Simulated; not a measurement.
Isolated molecules relaxed with PBE0-D4/def2-TZVP; ΔE leaves out vibrations. CBS: MP2 limit from def2 TZ/QZ plus the TZ coupled-cluster correction, frozen cores. This one scheme is used for every species. DFT in def2-TZVPP. B3LYP here is the variant with VWN-RPA as its local correlation; programs differ in this. One conformer a species, not always the lowest.

Consider the substitution at a C–F bond: `OC(F)([SiH3])S` + H₂S → `OC([SiH3])(S)S` + H–F.

CCSD(T)/CBS gives -0.04 eV.

Problem. Another level gave +0.13 eV. Which?
A. B3LYP-D4/def2-TZVPP
B. CCSD(T)/def2-TZVPP
C. B3LYP/def2-TZVPP
D. SCS-MP2/def2-TZVPP

Solution. A. B3LYP-D4 0.13, CCSD(T)/def2-TZVPP 0.04, SCS-MP2/def2-TZVPP -0.02, B3LYP 0.27 eV.

Largest T1 diagnostic among the species: 0.013.

The D4 term adds −0.14 eV with B3LYP and −0.08 eV with PBE0; it sums over pairs of atoms, weighted by their polarisabilities, and B3LYP, whose exchange is more repulsive, gets the larger term. In def2-TZVPP, CCSD(T) changes the Hartree–Fock value by −0.35 eV (the triples alone add −0.05 eV) and MP2 changes it by −0.52 eV.

CCSD(T)/CBS has its own doubt, a few kJ/mol and more with outer-core shells, so smaller differences from it don't rank the levels.

Wall times of runs on species here (2 to 11 atoms): PBE0-D4/def2-TZVPP single point (4 runs), 0.15 to 3.5 s each; CCSD(T)/def2-TZVPP single point (4 runs), 0.25 s to 2 min each. They ran on 2 to 4 threads of Arm Neoverse V2 or Intel Xeon 6975P-C (where recorded). Some hosts were shared, and the program was a development build.
